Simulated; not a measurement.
Species: Bh I. Configuration: [Rn] 5f14 6d4 7s2 7d1 (not the ground configuration). Method: Dirac Kohn-Sham, PBE, spin-unpolarised, spherical densities, finite nucleus; open shells fill j = l - 1/2 first; Fermi nuclear charge, rms radius 5.97 fm (estimated from 0.836 A^(1/3) + 0.57 fm); computed with a radial shooting solver on a logarithmic mesh with Libxc functionals.

Unscreened Slater integrals over Kohn-Sham orbitals (hartree). Large and small components are both included. Empty in this configuration: 6d5/2.

integral,value
"F0(7d3/2,7d3/2)",0.086329
"F2(7d3/2,7d3/2)",0.046540
"F0(7d3/2,6d3/2)",0.11123
"F2(7d3/2,6d3/2)",0.010859
"G0(7d3/2,6d3/2)",0.0018424
"G2(7d3/2,6d3/2)",0.0021914
"F0(7d3/2,7s1/2)",0.11020
"G2(7d3/2,7s1/2)",0.0024932
"F0(7d3/2,5f7/2)",0.11288
"F2(7d3/2,5f7/2)",0.0037324
"G3(7d3/2,5f7/2)",0.00083042
"G5(7d3/2,5f7/2)",0.00066206
"F0(7d3/2,6d5/2)",0.11101
"F2(7d3/2,6d5/2)",0.012026
"G2(7d3/2,6d5/2)",0.0022961
"G4(7d3/2,6d5/2)",0.0018301
"F0(6d3/2,6d3/2)",0.45397
"F2(6d3/2,6d3/2)",0.23773
"F0(6d3/2,7s1/2)",0.37131
"G2(6d3/2,7s1/2)",0.13172
"F0(6d3/2,5f7/2)",0.57250
"F2(6d3/2,5f7/2)",0.17114
"G3(6d3/2,5f7/2)",0.059600
"G5(6d3/2,5f7/2)",0.046458
"F0(6d3/2,6d5/2)",0.43691
"F2(6d3/2,6d5/2)",0.22747
"G2(6d3/2,6d5/2)",0.22645
"G4(6d3/2,6d5/2)",0.14969
"F0(7s1/2,7s1/2)",0.33044
"F0(7s1/2,5f7/2)",0.42118
"G3(7s1/2,5f7/2)",0.018936
"F0(7s1/2,6d5/2)",0.36304
"G2(7s1/2,6d5/2)",0.14433
"F0(5f7/2,5f7/2)",1.0731
"F2(5f7/2,5f7/2)",0.54108
"F4(5f7/2,5f7/2)",0.35779
"F6(5f7/2,5f7/2)",0.26464
"F0(5f7/2,6d5/2)",0.53706
"F2(5f7/2,6d5/2)",0.14890
"F4(5f7/2,6d5/2)",0.072544
"G1(5f7/2,6d5/2)",0.056614
"G3(5f7/2,6d5/2)",0.047728
"G5(5f7/2,6d5/2)",0.037532
"F0(6d5/2,6d5/2)",0.42179
"F2(6d5/2,6d5/2)",0.21995
"F4(6d5/2,6d5/2)",0.14510

Timing: the calculation behind this took 0.25 s on one thread (processor not recorded).
